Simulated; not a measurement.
Values are calculated unless marked as measured or tabulated.
Species: Og. Configuration: [Rn] 5f14 6d10 7s2 7p6 (a chosen configuration; the ground configuration is not known).

Code: a radial shooting solver on a logarithmic mesh with Libxc functionals. Model: scalar-relativistic Kohn-Sham, PBEsol, spin-polarised, spherical densities, finite nucleus; Fermi nuclear charge, rms radius 6.14 fm (estimated from 0.836 A^(1/3) + 0.57 fm).

Energy parts (hartree):
part                        energy
total                  -54145.1780
kinetic                 75541.7969
electron-nucleus      -147770.8103
Hartree                 18828.3388
exchange-correlation     -744.5033

Orbitals (lengths in bohr, moments of r in powers of bohr):
| orbital | occ. | eigenvalue (hartree) | <r^4> |
|---|---|---|---|
| 1s | 2 | -8181.200 | 4.366e-08 |
| 2s | 2 | -1712.944 | 5.097e-06 |
| 2p | 6 | -1232.357 | 7.050e-06 |
| 3s | 2 | -465.5691 | 0.0001846 |
| 3p | 6 | -338.3520 | 0.0003033 |
| 3d | 10 | -269.7554 | 0.0002504 |
| 4s | 2 | -137.1322 | 0.003420 |
| 4p | 6 | -96.07799 | 0.006026 |
| 4d | 10 | -70.06104 | 0.007374 |
| 4f | 14 | -47.01900 | 0.006473 |
| 5s | 2 | -37.95452 | 0.04732 |
| 5p | 6 | -24.07787 | 0.09179 |
| 5d | 10 | -14.39067 | 0.1517 |
| 6s | 2 | -8.15297 | 0.7070 |
| 5f | 14 | -5.69067 | 0.2938 |
| 6p | 6 | -4.11660 | 1.753 |
| 6d | 10 | -1.32683 | 5.597 |
| 7s | 2 | -1.02231 | 18.72 |
| 7p | 6 | -0.26279 | 109.7 |

The highest occupied level is 7p at -7.151 eV. The density falls to 0.001 e/bohr^3 at r = 4.77 bohr. Summed over all electrons, <r^2> = 97.35 bohr^2, which gives a Langevin (diamagnetic) susceptibility term of -77.1 x 10^-6 cm^3/mol.

Cost: the calculation behind this took 0.43 s (wall time) on one thread (processor not recorded).
